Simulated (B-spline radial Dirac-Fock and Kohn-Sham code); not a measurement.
## Conversion-electron coefficients: Rg, 1780 keV

Z = 111 (roentgenium), transition energy 1780 keV. Model: a Dirac-Hartree-Slater potential of the neutral atom with a Latter tail (no hole, which puts coefficients of high multipoles low close above an edge), finite nucleus with surface currents. Program: a radial finite-basis atomic code. Subshells that would emit electrons below 1 keV are left out, and so is internal pair formation.

```csv
subshell,electron energy (keV),E1,E3,E5,M2,M4
K,1592.63,0.00250,0.0176,0.0439,0.0652,0.121
L1,1742.00,0.000434,0.00432,0.0146,0.0151,0.0353
L2,1742.91,7.56e-05,0.00282,0.0148,0.00352,0.0120
L3,1753.30,1.36e-05,8.85e-05,0.000555,7.16e-05,0.00142
M1,1769.82,0.000104,0.00110,0.00395,0.00379,0.00928
M2,1770.28,2.06e-05,0.000806,0.00437,0.000996,0.00349
M3,1772.79,4.05e-06,2.76e-05,0.000181,2.24e-05,0.000471
M4,1773.54,3.14e-08,4.56e-07,1.21e-05,3.78e-07,1.18e-05
M5,1773.98,6.46e-08,1.95e-07,1.11e-06,8.73e-08,9.32e-07
N1,1777.10,3.01e-05,0.000326,0.00118,0.00111,0.00276
N2,1777.33,6.06e-06,0.000239,0.00131,0.000295,0.00104
N3,1778.04,1.21e-06,8.36e-06,5.56e-05,6.81e-06,0.000145
N4,1778.41,1.12e-08,1.64e-07,4.39e-06,1.36e-07,4.30e-06
N5,1778.53,2.29e-08,6.98e-08,4.04e-07,3.10e-08,3.40e-07
N6,1779.01,1.96e-11,1.13e-10,1.09e-09,3.61e-11,1.12e-09
N7,1779.04,8.61e-11,1.79e-10,5.81e-10,1.05e-10,2.46e-10
total,,0.00320,0.0276,0.0859,0.0906,0.188
```

**Question.** For a pure M4 transition, what fraction of decays emits a photon?

**Answer.** 1/(1 + α) = 0.842 with the total α = 0.188; the total includes the outer subshells that are not listed, and pair formation is not counted.

Values without a named source are computed, but for edge energies of neutral atoms, which are taken from tables.
